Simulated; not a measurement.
`F[SiH2][SiH](Cl)Cl` → dichlorosilane + `F[SiH]` at 500 K and 1 bar (silylene formation by 1,1-elimination).

Gas-phase electronic energies from the program, PBE0-D4/def2-TZVP geometries. CCSD(T)/CBS adds triple-zeta CCSD(T) − MP2 to the extrapolated MP2 energy (def2 sets, frozen cores). This one scheme is used for every species. One conformer a species, not always the lowest.

| species | CCSD(T)/CBS energy (Eh) | H − E (kJ/mol) | S (J/(mol·K)) |
| --- | --- | --- | --- |
| `F[SiH2][SiH](Cl)Cl` | -1599.46845 | 133.3 | 442.0 |
| `Cl[SiH2]Cl` | -1209.93203 | 81.5 | 323.4 |
| `F[SiH]` | -389.46371 | 40.7 | 260.3 |

H − E and S are ideal-gas, rigid-rotor, harmonic terms from PBE0-D4/def2-TZVP, for one conformer and one mirror image of each species. 1 Eh = 2625.50 kJ/mol, R = 8.31446 J/(mol·K).

Problem. By hand: ΔE, ΔH, ΔS and ΔG.

Solution. ΔE = (-1209.93203) + (-389.46371) − (-1599.46845) = 0.07271 Eh = 190.9 kJ/mol. Δ(H − E) = 81.5 + 40.7 − 133.3 = -11.1, so ΔH = 179.8 kJ/mol. ΔS = 323.4 + 260.3 − 442.0 = 141.7 J/(mol·K). ΔG = 179.8 − 500 × (141.7)/1000 = 109.0 kJ/mol.

Problem. By hand: the equilibrium constant, and the temperature at which ΔG would vanish if ΔH and ΔS stayed fixed.

Solution. log₁₀ K = −ΔG/(RT ln 10) = -11.4. ΔG = 0 at ΔH/ΔS = 1269 K.

The number of gas molecules changes by +1, which sets the sign of ΔS. A doubt of 5 kJ/mol in ΔE shifts log₁₀ K by 0.5 here. Other conformers and mirror images would add mixing entropy, several J/(mol·K) or more a flexible species. Modes under 60 cm⁻¹, often nearly free rotors, make the harmonic entropy too high. These are equilibria of isolated gas molecules and say nothing of rates. Largest T1 diagnostic: 0.015 (customary marks: 0.02 for closed shells, 0.045 for open ones).

Wall-clock times of runs on species here (3 to 8 atoms): PBE0-D4/def2-TZVP relaxation (3 runs), 3 to 28 s each; PBE0-D4/def2-TZVP vibrational analysis (3 runs), 3.7 to 92 s each. They ran on 2 to 4 threads of Intel Xeon at 2.6 GHz (where recorded). Some hosts were shared, and the program was a development build.
